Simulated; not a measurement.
Polarisability of neutral protactinium, [Rn] 5f2 6d1 7s2, at imaginary frequency. Calculated with a radial shooting solver on a logarithmic mesh with Libxc functionals: scalar-relativistic Kohn-Sham, LDA (Slater exchange, VWN5 correlation), spin-polarised, spherical densities, finite nucleus; open shells are filled with parallel spins first (spin-orbit coupling, left out, can overturn this in heavy ions); Fermi nuclear charge, rms radius 5.6995 fm. Response by self-consistent Sternheimer equations with the Hartree and adiabatic LDA kernel, the relativistic mass of each level held fixed and spin-orbit coupling left out.

w (hartree)  alpha1(iw) (bohr^3)
0.00266                    153.5
0.0143                     151.3
0.0360                     141.2
0.0697                     119.1
0.118                      88.57
0.186                      59.28
0.280                      37.66
0.413                      23.73
0.605                      15.03
0.892                      9.390
1.35                       5.565
2.12                       3.006
3.59                       1.414
6.94                      0.5148
17.5                      0.1147

Static values: alpha1 = 153.6 bohr^3 (22.77 angstrom^3; uncoupled 379.9). C6 = 2625, triple-dipole C9 = 279500 atomic units. One-pole (London) frequency 4 C6 / (3 alpha1^2) = 0.148 hartree, against 0.103 for minus the highest occupied eigenvalue. Recommended static value: 154 bohr^3 (Schwerdtfeger and Nagle, 2023 table).

Run time: the run behind this took 10 s (wall time) on one thread (processor not recorded).
